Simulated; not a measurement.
Numerical settings for the plutonium ion Pu3+, [Rn] 5f5. Method: scalar-relativistic Kohn-Sham, BLYP, spin-polarised, spherical densities, finite nucleus; open shells are filled with parallel spins first (spin-orbit coupling, left out, can overturn this in heavy ions); Fermi nuclear charge, rms radius 5.8948 fm; computed with a radial shooting solver on a logarithmic mesh with Libxc functionals. The defaults (mesh step 0.008 in ln r, mesh end at 40 bohr or more with all orbitals vanishing there, Anderson mixing 0.5 over 9 steps, residual threshold near 1e-9 with the energy settled to 1e-9 hartree or 1e-11 of itself, here a cap of 75 iterations) give E = -29549.112 hartree and 5f at -29.228 eV in 16 iterations. Times are rough (one thread of a shared host). Changes against that run (0 stands for a change within the tolerance of the run):

| setting | iterations | converged | E (mhartree) | e(5f) (meV) | CPU (s) |
|---|---|---|---|---|---|
| mesh step in ln r 0.03 | 15 | yes | +0.0195 | -0.0039 | 0.11 |
| mesh step in ln r 0.05 | 15 | yes | +0.462 | -0.0821 | 0.08 |
| mesh step in ln r 0.08 | 4 | no | diverged | - | 0.03 |
| residual threshold 1e-13 | 33 | yes | 0 | 0 | 0.5 |
| residual threshold 1e-05 | 11 | yes | 0 | +0.626 | 0.27 |
| mixing 1 | 13 | yes | 0 | 0 | 0.28 |
| linear mixing, mixing 0.05 | 75 | no | -47.9 | -216 | 1.6 |
| linear mixing, mixing 0.2 | 75 | no | 0 | 0 | 1.3 |
| mixing history 3 | 17 | yes | 0 | 0 | 0.37 |
| iteration cap 2 | 2 | no | +3.57e+03 | -2.94e+04 | 0.07 |

No run marked as converged misses the energy by more than 1 mhartree. A mesh that ends early acts as a hard wall.

Hardware for the timed runs behind this: one thread of Intel Xeon Platinum 8488C. The machines were shared with other jobs.
